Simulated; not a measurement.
All-electron atom: the zinc ion Zn4+ in [Ne] 3s2 3p5 3d8 4f1 (not the ground configuration). Method: Dirac Kohn-Sham, exchange-only PBE, spin-unpolarised, spherical densities, finite nucleus; open shells fill j = l - 1/2 first; Fermi nuclear charge, rms radius 3.9283 fm; computed with a radial shooting solver on a logarithmic mesh with Libxc functionals.

Normalised radial functions P(r) = r R(r) (large component), r in bohr:

r,3p1/2,3d5/2
0.002935,0.0039,0.0000
0.003883,0.0063,0.0000
0.005138,0.0101,0.0000
0.006798,0.0163,0.0001
0.008995,0.0265,0.0002
0.0119,0.0428,0.0005
0.01575,0.0686,0.0012
0.02083,0.1086,0.0026
0.02757,0.1684,0.0056
0.03618,0.2507,0.0117
0.04788,0.3624,0.0243
0.06335,0.4950,0.0488
0.08382,0.6240,0.0945
0.1109,0.6992,0.1741
0.1467,0.6459,0.3019
0.1942,0.3910,0.4860
0.2569,-0.0812,0.7159
0.3399,-0.6681,0.9496
0.4497,-1.1518,1.1167
0.595,-1.3121,1.1428
0.7873,-1.1003,1.0022
1.042,-0.6867,0.7408
1.378,-0.3088,0.4476
1.824,-0.0933,0.2092
2.413,-0.0168,0.0687
3.193,-0.0016,0.0142
4.224,-0.0001,0.0016
5.589,0.0000,0.0001
7.396,0.0000,0.0000
9.785,0.0000,0.0000

3p1/2: eigenvalue -166.61 eV, 1 radial node at r = 0.246 bohr, <r> = 0.680 bohr, 90 % of the charge inside 1.04 bohr. 3d5/2: eigenvalue -88.393 eV, 0 radial nodes, <r> = 0.739 bohr, 90 % of the charge inside 1.22 bohr.

Cost: the run behind this took 0.1 s on one thread of Arm Neoverse V2. The host was shared with other jobs.
